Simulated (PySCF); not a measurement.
Al(H)3(AsH3) (AlAsH₆), SMILES [AlH3].[AsH3] (of its parts, which are bonded in the computed structure), neutral, multiplicity 1. Atoms are numbered in the order given.

```xyz
8

Al     0.0000     0.0000     1.8486
H      0.0000     1.5869     2.0234
H     -1.3743    -0.7935     2.0234
H      1.3743    -0.7935     2.0234
As     0.0000     0.0000    -0.7736
H      1.1324     0.6538    -1.5241
H     -1.1324     0.6538    -1.5241
H      0.0000    -1.3076    -1.5241
```

Geometry: PBE0-D3(BJ)/def2-TZVP.

Computed with PBE0/pcSseg-2 (PySCF).

GIAO shieldings, no solvent; atoms alike by connectivity are averaged. δ = σ(ref) − σ: ¹H against TMS (σ = 31.54 ppm); ⁷⁵As against AsH3 (σ = 1914.7 ppm), references at their B3LYP-D3(BJ)/def2-TZVP geometries, non-relativistic.

| nucleus | atoms | count | δ (ppm) |
|---|---|---|---|
| ¹H | H2, H3, H4 | 3 | 4.28 |
| ¹H | H6, H7, H8 | 3 | 3.85 |
| ⁷⁵As | As5 | 1 | 142.6 |
